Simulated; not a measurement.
Consider the ligand exchange at the Si–C bond: `C[SiH](S)CS` + H₂Se → `C[SiH](S)[SeH]` + CH₃SH.

Isolated molecules relaxed with PBE0-D4/def2-TZVP; ΔE leaves out vibrations. CCSD(T)/CBS is the MP2 limit (def2-TZVPP, def2-QZVPP) plus CCSD(T) − MP2 in def2-TZVPP, frozen cores. This one scheme is used for every species. DFT in def2-TZVPP. For Se outer-core shells are correlated without core-valence functions, which leaves a few kJ/mol of doubt a bond. Scalar relativity is left out up to krypton. Each species was taken in one conformer, which may not be the lowest.

```json
{"species": "`C[SiH](S)CS`", "r2SCAN-D4 energy (Eh)": "-1166.89089"}
{"species": "H₂Se", "r2SCAN-D4 energy (Eh)": "-2402.73617"}
{"species": "`C[SiH](S)[SeH]`", "r2SCAN-D4 energy (Eh)": "-3130.97878"}
{"species": "CH₃SH", "r2SCAN-D4 energy (Eh)": "-438.67311"}
```

Task: Work out ΔE.

Result: ΔE = (-3130.97878) + (-438.67311) − (-1166.89089) − (-2402.73617) = -0.02483 Eh = -65.2 kJ/mol. CCSD(T)/CBS gives -65.3 kJ/mol.

Largest T1 diagnostic among the species: 0.011.

The D4 term adds +3.7 kJ/mol with B3LYP and +2.4 kJ/mol with PBE0; it sums over pairs of atoms, weighted by their polarisabilities, and B3LYP, whose exchange is more repulsive, gets the larger term. In def2-TZVPP, CCSD(T) changes the Hartree–Fock value by +10.3 kJ/mol (the triples alone add +1.0 kJ/mol) and MP2 changes it by +6.1 kJ/mol.

B3LYP here is the variant with VWN-RPA as its local correlation; programs differ in this.

Wall times of runs on species here (3 to 13 atoms): PBE0-D4/def2-TZVPP single point (4 runs), 0.35 to 5.5 s each; PBE0-D4/def2-TZVP vibrational analysis (2 runs), 4.5 to 7.5 s each; PBE0-D4/def2-TZVP relaxation (4 runs), 2.7 to 40 s each; CCSD(T)/def2-TZVPP single point (4 runs), 1.4 s to 5.3 min each. They ran on 2 to 4 threads of various AMD EPYC, Arm Neoverse and Intel Xeon processors. The hosts were shared, so the times are rough. The program was a development build.
